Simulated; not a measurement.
The gradient vanishes at this geometry of BaH2.

```xyz
3

Ba     0.0000     0.0000     0.0000
H      0.0000     0.0000     2.3849
H      0.0000     0.0000    -2.3849
```
Charge 0, spin multiplicity 1.

**Question.** Minimum or saddle, according to PBE0-D3(BJ)/def2-TZVP with def2 ECPs, restricted?

**Answer.** Saddle of order 2, 424i, 424i cm⁻¹. Vibrational wavenumbers (cm⁻¹): 424i, 424i, 900, 1124. The lowest imaginary mode moves mainly H2, H3. Stepping along it and relaxing lowers the energy by 10.6 kcal/mol: the bonds are kept, in a shape that is bent, 113° (that point against this one: Ba–H 2.26 against 2.38 Å; sorted bond angles differing by up to 67°), and the point group is then C2v (minimum). The finite-difference Hessian keeps the D3 coordination weights fixed.
